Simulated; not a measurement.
The same group exchange along the group B, Al, Ga, In.

Gas-phase electronic energies from the program, PBE0-D4/def2-TZVP geometries. CCSD(T)/CBS adds triple-zeta CCSD(T) − MP2 to the extrapolated MP2 energy (def2 sets, frozen cores). This one scheme is used for every species. Functionals use def2-TZVPP. Elements past krypton have def2 core potentials. For Ga, In outer-core shells are correlated without core-valence functions, which leaves a few kJ/mol of doubt a bond. Scalar relativity is left out up to krypton. One conformer a species, not always the lowest.

| reaction | CCSD(T)/CBS(def2) (kJ/mol) |
| --- | --- |
| `CBCl` + `CSC` → `BCl` + `CCSC` | 53 |
| `[CH3][AlH][Cl]` + `CSC` → `[AlH2][Cl]` + `CCSC` | 46 |
| `[CH3][GaH][Cl]` + `CSC` → `[Cl][GaH2]` + `CCSC` | ? |
| `[CH3][InH][Cl]` + `CSC` → `[Cl][InH2]` + `CCSC` | 32 |

(1) Fill in the missing values. (Estimate.)

Largest T1 diagnostic: 0.014, for `[Cl][InH2]`.

Results:

(1) The program gave: `[CH3][GaH][Cl]` + `CSC` → `[Cl][GaH2]` + `CCSC`: +41.5 kJ/mol.

Wall-clock times of runs on species here: PBE0-D4/def2-TZVP vibrational analysis (10 runs), 2.9 s to 2.1 min each. They ran on 2 to 4 threads of various Arm Neoverse and Intel Xeon processors (where recorded). Some shared hosts; development build.
